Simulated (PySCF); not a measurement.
C2H4BCl, SMILES B(Cl)C=C. Heavy atoms are numbered as in [BH:1]([Cl:3])[CH:4]=[CH2:5]. Hydrogens are named by the atom that carries them.

Coordinates come from a B3LYP-D3(BJ)/def2-SVP optimisation. Other conformers were not sampled.

All values below come from CAM-B3LYP/def2-TZVPD (PySCF).

Mulliken values depend strongly on the basis, most of all with diffuse functions as here. ESP charges are fitted to the potential on shells at 1.4 to 2.0 van der Waals radii. Atomic charges (e), one atom of each kind:

```csv
atom,IAO,meta-Löwdin,Mulliken,ESP fit
B1 (BH),0.11,…,0.21,0.19
H on B1,0.01,0.01,-0.05,-0.05
Cl3,-0.08,-0.08,-0.23,-0.15
C4 (CH),-0.28,…,-0.15,-0.10
C5 (CH2),-0.21,…,-0.51,-0.34
H on C4,0.15,0.12,0.25,0.10
H on C5,0.15,0.12,0.25,0.18
```

### Question
Some entries are withheld; supply them. (Estimate from the structure and the level; the computed values follow.)

### Answer

- B1 (BH), meta-Löwdin: 0.07
- C4 (CH), meta-Löwdin: -0.21
- C5 (CH2), meta-Löwdin: -0.15
